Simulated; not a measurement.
Reaction (formal exchange of groups at a B–Si bond): `F[Si](F)(F)B(Cl)Cl` + `C=CC` → `C=CCB(Cl)Cl` + `F[SiH](F)F`

Computed with an electronic-structure code on PBE0-D4/def2-TZVP structures; ΔE is electronic, products minus reactants. CCSD(T)/CBS adds triple-zeta CCSD(T) − MP2 to the extrapolated MP2 energy (def2 sets, frozen cores). DFT in def2-TZVPP. Each species was taken in one conformer, which may not be the lowest.

Q: Is it downhill or uphill in electronic energy at CCSD(T)/CBS, and by how much? (Estimate.)

A: the program gave: Downhill: ΔE = -0.37 eV.

Q: What do these levels give: LDA (SPW92), BHLYP-D4, RPA@PBE/def2-TZVPP, HF/def2-SVP, CCSD(T)/def2-SVP, SCS-MP2/def2-QZVPP? (Estimate.)

A: The calculation gave: LDA (SPW92) -0.29, BHLYP-D4 -0.33, RPA@PBE/def2-TZVPP -0.34, HF/def2-SVP -0.42, CCSD(T)/def2-SVP -0.38, SCS-MP2/def2-QZVPP -0.43 eV.

Largest T1 diagnostic among the species: 0.013.

Leaving LDA and LC-ωPBE aside and taking each functional with its dispersion term where it has one, the values, not all of them listed here, spread over 0.16 eV, from PBE-QIDH to revPBE-D4. LDA lies −0.08 eV from PBE without D4. From PBE to PBE0 (25 % exact exchange), in def2-TZVPP and without D4, ΔE moves by −0.06 eV.

Wall-clock times of runs on species here (5 to 11 atoms): revPBE-D4/def2-TZVPP single point (4 runs), 0.8 to 2.9 s each; CCSD(T)/def2-TZVPP single point (4 runs), 11 s to 4.1 min each. They ran on 2 to 4 threads of Arm Neoverse V2 (where recorded). Some hosts were shared, and the program was a development build.
